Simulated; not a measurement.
Harmonic frequencies (cm⁻¹) at PBE0-D4/def2-TZVP from the program: 72, 126, 172, 206, 273, 467, 514, 591, 687, 760, 796, 855, 939, 983, 991, 1043, 1255, 1259, 1406, 1442, 1493, 1498, 2206, 2226, 2708, 3044, 3047, 3090, 3115, 3119.

Each molecule was computed in one conformer, which needn't be the lowest.

Task: Which molecule is it?
A. `CCS[SiH3]`
B. `CC[SiH2]S`
C. `CO[SiH2]CS`
D. `C=C(N)O`

Result: B.

Wall-clock times of runs on species here: PBE0-D4/def2-TZVP vibrational analysis (4 runs), 2.6 to 6.6 min each. They ran on 2 to 4 threads of Arm Neoverse N1 or Intel Xeon Platinum 8259CL (where recorded). Some shared hosts; development build.
